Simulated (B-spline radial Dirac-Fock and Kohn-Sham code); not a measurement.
# Cross section and asymmetry of the 5d3/2 subshell of Ra⁶⁺

System: the Ra⁶⁺ ion, [Xe] 4f14 5d10 6s2 6p2. The computed 5d3/2 threshold is 146.6 eV; without correlation, outer thresholds are uncertain by 1 to 2 eV. With an open shell the threshold is an average over the terms of the final ion.

Calculated with a B-spline atomic structure program, using independent-particle photoionisation in a Dirac-Hartree-Slater potential with a Latter tail, all multipoles, thresholds from Dirac-Fock ΔSCF. Interchannel coupling and autoionising resonances are not included, so magnitudes near threshold are approximate.

Q: How do σ and β run from threshold to 400 eV kinetic energy?

A: The cross section has a minimum of 0.075 Mb near 164 eV kinetic energy, a Cooper minimum, where a dipole matrix element changes sign; it needs a radial node in the bound orbital. It is largest at the lowest energy, 0.684 Mb. β ranges from -0.79 (at 163.6 eV) to 1.71.

```tsv
kinetic energy (eV)	σ (Mb)	β
1.5	0.684	0.99
2.3	0.665	1.06
3.7	0.637	1.15
5.7	0.594	1.26
9.0	0.535	1.39
14.0	0.463	1.53
21.9	0.371	1.67
34.2	0.261	1.71
53.5	0.163	1.47
83.7	0.101	0.59
130.9	0.0761	-0.56
204.6	0.0766	-0.73
319.9	0.0791	-0.20
```

Run: 11 s of CPU time on 1 thread of Intel(R) Xeon(R) Platinum 8488C (shared host), peak memory 0.45 GiB.
